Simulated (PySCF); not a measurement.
**Spinor energies of Es(54+) (einsteinium, charge +54)**

Start: [Kr] 4d9; 4d3/2 filled at m_j = -3/2, -1/2, +1/2, +3/2; 4d5/2 filled at m_j = -3/2, -1/2, +1/2, +3/2, +5/2. Calculated with PySCF 2.14 in an even-tempered Gaussian basis (16 s from 8.6 bohr⁻², ratio 2.8; 14 p from 11 bohr⁻², ratio 2.8; 9 d from 11 bohr⁻², ratio 2.8; 3 f from 48 bohr⁻², ratio 3): generalised Hartree-Fock with the X2C-1e Hamiltonian and a Gaussian nucleus; one run each with spin-orbit coupling (SO) switched off, then screened by Boettger's factors.

| spinor shell | electrons | ε, spin-free (eV) | ε, screened SO (eV) | weight of nominal j (screened SO) | rms radius, screened SO (bohr) |
| --- | --- | --- | --- | --- | --- |
| 1s1/2 | 2 | -142135.0 | -142007.4 | 1.000 | 0.0136 |
| 2s1/2 | 2 | -29793.9 | -29752.9 | 1.000 | 0.0552 |
| 2p1/2 | 2 | -24682.7 | -28837.9 | 1.000 | 0.0459 |
| 2p3/2 | 4 | -24682.7 | -23294.4 | 1.000 | 0.0564 |
| 3s1/2 | 2 | -9809.1 | -9795.5 | 1.000 | 0.140 |
| 3p1/2 | 2 | -8386.4 | -9382.7 | 1.000 | 0.133 |
| 3p3/2 | 4 | -8386.4 | -8039.9 | 1.000 | 0.153 |
| 3d3/2 | 4 | -7268.1 | -7421.4 | 1.000 | 0.131 |
| 3d5/2 | 6 | -7268.1 | -7158.1 | 1.000 | 0.136 |
| 4s1/2 | 2 | -4362.5 | -4357.7 | 1.000 | 0.290 |
| 4p1/2 | 2 | -3846.2 | -4173.8 | 1.000 | 0.287 |
| 4p3/2 | 4 | -3846.2 | -3729.9 | 1.000 | 0.324 |
| 4d3/2 | 4 | -3409.3 | -3458.8 | 0.999 | 0.305 |
| 4d5/2 | 5 | -3409.3 | -3373.3 | 0.999 | 0.314 |

```
   quantity     spin-free   screened SO
E (hartree)  -31664.20131  -31808.60346
        M_J           5/2           5/2
       ⟨J²⟩         8.750         8.750
       ⟨L²⟩         6.000         6.335
       ⟨S²⟩         0.750         1.086
```

Each row is a mean over spinors that exchange with the open shell spreads, by up to 20.446 eV (4p3/2).

Breit and QED terms are absent; they matter most for the inner s and p1/2 levels.

Densities and radii are taken from the X2C orbitals without a picture-change correction, which distorts them close to the nucleus.

Without spin-orbit coupling the j labels of p, d and f shells carry no meaning; the spin-free column gives the mean over the occupied spinors of each nl shell.

Of two timed runs behind this, the shorter took 7 s of wall time and the longer 7.2 s, on one thread of AMD EPYC 7R13. The hosts were shared with other jobs, which can slow a run. Work shared with other runs, such as the integrals, isn't counted.
